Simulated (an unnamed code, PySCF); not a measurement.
Gas-phase reaction 2 R1 + R2 → 2 P1 + P2, each structure at its B3LYP-D3(BJ)/def2-TZVP stationary point, reached from a drawn start (curvature not checked).
P1, H2O (SMILES O) (charge 0, multiplicity 1):
```xyz
3

O      0.000     0.000     0.390
H      0.000     0.765    -0.195
H      0.000    -0.765    -0.195
```
R1, H2S (SMILES S) (charge 0, multiplicity 1):
```xyz
3

S      0.0000     0.0000     0.6187
H      0.0000     0.9702    -0.3093
H      0.0000    -0.9702    -0.3093
```
R2: C3H8O2 (SMILES COCOC), charge 0, multiplicity 1.
P2: C3H8S2 (SMILES CSCSC), charge 0, multiplicity 1.

P less R. No zero-point or thermal terms. One arrangement of each flexible species, with no search for the lowest.

Correlated levels freeze the cores.

Programs: unnamed code; PySCF for the D3/D4 terms. Each number belongs to the level named beside it.

```tsv
level	reaction energy (kJ/mol)
SVWN5/def2-TZVPP	-106.5
BLYP/def2-TZVPP	-90.4
revPBE/def2-TZVPP	-114.7
CAM-B3LYP-D4/def2-TZVPP	-91.4
wB97X-V/def2-TZVPP	-99.9
B2PLYP-D3(BJ)/def2-TZVPP	-115.5
MP2/cc-pV(T+d)Z	-127.8
SCS-MP2/cc-pV(Q+d)Z	-124.2
CCSD(T)/cc-pV(T+d)Z	…
```

Fill in the missing entries.


- CCSD(T)/cc-pV(T+d)Z, reaction energy (kJ/mol): -100.0
